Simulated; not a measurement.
C5H6MoN2O2⁺, that is MoCp(NO)2H with one electron fewer. Charge 1, multiplicity 2. Geometry PBE0-D4/def2-SVP, that of the neutral singlet; atoms count from 1.

```xyz
16

Mo   -0.532   -0.235    0.654
C    -0.178   -0.050   -1.688
C     0.931   -0.741   -1.120
C     1.606    0.156   -0.249
C     0.915    1.402   -0.278
C    -0.185    1.270   -1.166
H    -0.891   -0.459   -2.403
H     1.219   -1.771   -1.327
H     2.503   -0.065    0.329
H     1.187    2.300    0.276
H    -0.906    2.049   -1.409
N    -0.251   -0.087    2.437
O     0.011    0.019    3.564
N    -1.486   -1.765    0.830
O    -2.047   -2.780    0.883
H    -1.896    0.757    0.667
```

In the def2 sets Mo takes a core potential; there is no spin–orbit coupling. The charge 1 doublet is spin-contaminated (final ⟨S²⟩ up to 0.85, 0.75 for a pure state).

(1) Estimate the Mulliken populations from the PBE0/def2-TZVP orbitals of the program.

(2) Where does the spin sit?

(3) And the Mayer bond orders between bonded heavy atoms (over 0.3)?

## Answers

(1) 
```tsv
atom	charge (e)	spin (α − β)	d electrons
Mo1	0.68	-0.08	4.43
C2	-0.14	-0.01	–
C3	-0.11	0.05	–
C4	-0.11	0.05	–
C5	-0.14	-0.01	–
C6	-0.09	0.05	–
H7	0.20	0.00	–
H8	0.20	0.00	–
H9	0.20	0.00	–
H10	0.20	0.00	–
H11	0.20	0.00	–
N12	-0.02	0.18	–
O13	-0.06	0.28	–
N14	-0.02	0.19	–
O15	-0.06	0.29	–
H16	0.08	0.00	–
```
Mulliken values and Mayer orders depend strongly on the basis.

(2) Summed by element: Mo -0.08, C 0.14, H 0.00, N 0.37, O 0.57, of 1 unpaired in all. Largest on single atoms: O15 0.29, O13 0.28, N14 0.19.

(3) Mo1–C2 0.34 (2.38 Å); Mo1–C3 0.42 (2.35 Å); Mo1–C4 0.42 (2.35 Å); Mo1–C5 0.34 (2.38 Å); Mo1–C6 0.42 (2.39 Å); Mo1–N12 1.19 (1.81 Å); Mo1–N14 1.19 (1.81 Å); C2–C3 1.24 (1.42 Å); C2–C6 1.23 (1.42 Å); C3–C4 1.19 (1.42 Å); C4–C5 1.24 (1.43 Å); C5–C6 1.23 (1.42 Å); N12–O13 1.88 (1.16 Å); N14–O15 1.88 (1.16 Å).
